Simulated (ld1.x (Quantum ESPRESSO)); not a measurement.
I ultrasoft: all-electron and pseudo phase curves

ld1.x (Quantum ESPRESSO) 7.5 input, shortened:

```
&input
   title='I', zed=53., rel=1, dft='PBESOL', iswitch=3,
   config='[Kr] 4d10 5s2 5p5'
 /
 &inputp
   pseudotype=3, tm=.true., lloc=-1, rcloc=0.95,
   nlcc=.false.,
   which_augfun='PSQ', rmatch_augfun_nc=.true.
 /
6
5S  1  0   2.00   0.00  1.90  2.10  0.0
5S  1  0   0.00  -0.65  1.90  2.10  0.0
5P  2  1   5.00   0.00  2.15  2.30  0.0
5P  2  1   0.00  -0.05  2.15  2.30  0.0
4D  3  2  10.00   0.00  0.75  0.90  0.0
4D  3  2   0.00  -3.25  0.75  0.90  0.0
 &test
   configts(1)='4d10 5s2 5p5'
 /
```

The phase is arctan(r·u′/u) with u = r·R(r), unwrapped; energies in Ry, scanned from -6 to 5 Ry. A pole is an energy at which the radial function vanishes at the test radius. The pseudo phase is shifted by a multiple of π to meet the all-electron one at the reference energy, and phase errors are pseudo minus all-electron; the curves can meet again beyond the range given. Levels narrower than the energy grid can be missing from the lists of poles.

| channel | radius (bohr) | reference energy (Ry) | poles, all-electron | poles, pseudo | unbroken range about the reference energy with phases within 0.05 rad | phase error 1 Ry above the reference energy (rad) |
| --- | --- | --- | --- | --- | --- | --- |
| s | 2.49 | -1.28 | -0.20 | -0.20 | below 3.0 | -0.000 |
| p | 2.49 | -0.52 | 1.22 | 1.22 | below 4.3 | -0.000 |
| d | 2.49 | -3.69 | -3.66, 3.67 | -3.66, 3.63 | the whole range | -0.000 |

Note: ghost state, extra bound levels that the all-electron valence spectrum of the same l lacks: p at -331.7 eV (s not tested). A true bound ghost makes a file unfit for plane-wave use. Its overlap operator is not positive definite in a basis up to 400 Ry (lowest eigenvalue s -0.14), so the file is unfit for use: the generalised eigenproblem breaks down once the basis is large enough, and its test numbers describe a broken file.

Phases in the d channel:

```
E (Ry)  all-electron  pseudo
 -6.00         1.402   1.402
 -5.48         1.393   1.393
 -4.96         1.381   1.381
 -4.44         1.364   1.364
 -3.92         1.310   1.310
 -3.40        -1.751  -1.751
 -2.88        -1.792  -1.792
 -2.36        -1.821  -1.821
 -1.84        -1.855  -1.855
 -1.32        -1.901  -1.901
 -0.80        -1.971  -1.971
 -0.28        -2.093  -2.094
  0.24        -2.355  -2.358
  0.76        -3.041  -3.053
  1.28        -3.962  -3.973
  1.80        -4.362  -4.368
  2.32        -4.531  -4.535
  2.84        -4.623  -4.626
  3.36        -4.684  -4.687
  3.88        -4.730  -4.733
  4.40        -4.771  -4.774
  4.92        -4.810  -4.815
```

Timing: the calculation behind this took 1.8 s of wall time on one thread (processor not recorded).
